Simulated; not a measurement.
**Loss of HCl: C2H4ClI → C2H3I + HCl**

Species: C2H4ClI `CC(Cl)I`, singlet; C2H3I (vinyl iodide) `C=CI`, singlet; HCl (hydrogen chloride), singlet. 

Shapes, held fixed at every level: PBE0-D4/def2-TZVP. Programs: an electronic-structure code. The zero-point and thermal change to 298 K, harmonic and unscaled (PBE0-D4/def2-TZVP), is -15.7 kJ/mol.

| level | kind | ΔH(298 K) (kJ/mol) | less CCSD(T)/def2-TZVPP | core time (sum over the molecules) |
| --- | --- | --- | --- | --- |
| SPW92/def2-TZVPP | LDA | +102.9 | +43.1 | 9.1 s |
| PBE-D4/def2-TZVPP | GGA | +73.8 | +14.0 | 14 s |
| B3LYP-D4/def2-TZVPP | global hybrid | +60.8 | +1.0 | 21 s |
| r2SCAN0-D4/def2-TZVPP | global hybrid | +78.2 | +18.4 | 27 s |
| wB97M-V/def2-TZVPP | range-separated hybrid | +68.4 | +8.6 | 58 s |
| CCSD/def2-SVP | coupled cluster or CI | +59.7 | -0.1 | – |
| CCSD(T)/def2-TZVPP | coupled cluster or CI | +59.8 | 0.0 | 8.4 min |

The highest level, CCSD(T)/def2-TZVPP, gives ΔH(298 K) = +59.8 kJ/mol; the levels span +59.7 to +102.9. The column of differences is taken from that level and isn't an error. No measured value is set beside it here. For atoms past krypton def2 sets carry core potentials with scalar relativity. Correlated rows may include outer-core shells of I, which these sets cover unevenly. Core time is wall time times threads, on shared x86 and Arm servers, and rough.

Cost: 24 timed runs behind this (inputs of 2 to 8 atoms) took 0.1 s to 1.7 min of wall time each (median 1.5 s), on 2 to 4 threads of Arm Neoverse V1 (where recorded). Of these: PBE-D4/def2-TZVPP single point (3 runs), 0.25 to 2.2 s each; PBE0-D4/def2-TZVP vibrational analysis (3 runs), 1.5 to 94 s each. Each time covers all that its run computed. Some hosts were shared, and the program was a development build.
